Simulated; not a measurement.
The same path of C$_{2}$H$_{8}$AlN (12 atoms, charge 0, multiplicity 1) was run twice with different band settings. Lost on the way: Al1–C2, N3–H4. Made: C2–H4.

These are results of an electronic-structure code, UKS B3LYP-D4/6-31G*, not measurements.

Relaxed end points:

```xyz
12
Properties=species:S:1:pos:R:3
Al -0.011 -0.166 0.062
C 0.474 1.260 1.327
N -0.096 -1.844 0.670
H 0.103 -2.129 1.622
C -0.405 0.154 -1.838
H -0.351 1.972 1.458
H 1.331 1.843 0.966
H 0.734 0.877 2.321
H -0.342 -2.653 0.112
H -1.091 1.000 -1.973
H -0.855 -0.717 -2.331
H 0.509 0.404 -2.395
```

```xyz
12
Properties=species:S:1:pos:R:3
Al -0.326 -1.397 -0.901
C 0.458 1.057 1.667
N -0.166 -2.413 0.396
H 0.357 -0.031 1.711
C -0.393 0.228 -1.979
H -0.514 1.512 1.452
H 1.173 1.335 0.886
H 0.820 1.430 2.629
H -0.193 -3.376 0.693
H -0.595 1.085 -1.329
H -1.181 0.173 -2.736
H 0.562 0.397 -2.487
```

Common settings: movable images 9; climbing image yes; spring 5.0 eV/Å²; optimiser quadratic models (default); force threshold 0.05 eV/Å; end points relaxed.

| run | start path | iteration limit |
| --- | --- | --- |
| 1 | through a guess of the saddle point | 20 |
| 2 | straight line | 18 |

Problem. What does each run give, and how far can it be trusted?

Solution. Run 1: converged after 15 iterations, highest image 3.194 eV above the first end. Neighbouring images differ by up to 1.2 eV, so the band resolves the path poorly. A vibrational analysis at the climbing image gives one clearly imaginary mode, 1410i cm⁻¹: a first-order saddle point.
Run 2: converged after 14 iterations, highest image 3.193 eV above the first end. Neighbouring images differ by up to 1.2 eV, so the band resolves the path poorly. Another band between the same ends (9 images) ends at a top of the same energy, where a vibrational analysis finds 1 clearly imaginary mode.
The orbitals were unrestricted but ended closed-shell.

Wall times: B3LYP-D4/6-31G* relaxation (2 runs, 12 atoms), 61 to 78 s each; B3LYP-D4/6-31G* vibrational analysis, 4.7 min; B3LYP-D4/6-31G* path search (2 runs, 12 atoms), 13 min each. They ran on 2 threads of AMD EPYC 7571. Launch command: `dft run input.yaml --threads 2 --pin off --max-ram 3072MiB --backend cpu --events-out ev --progress --plain --runs-dir out`. This isn't a like-for-like benchmark. The hosts were shared with other jobs. The program was a development build.
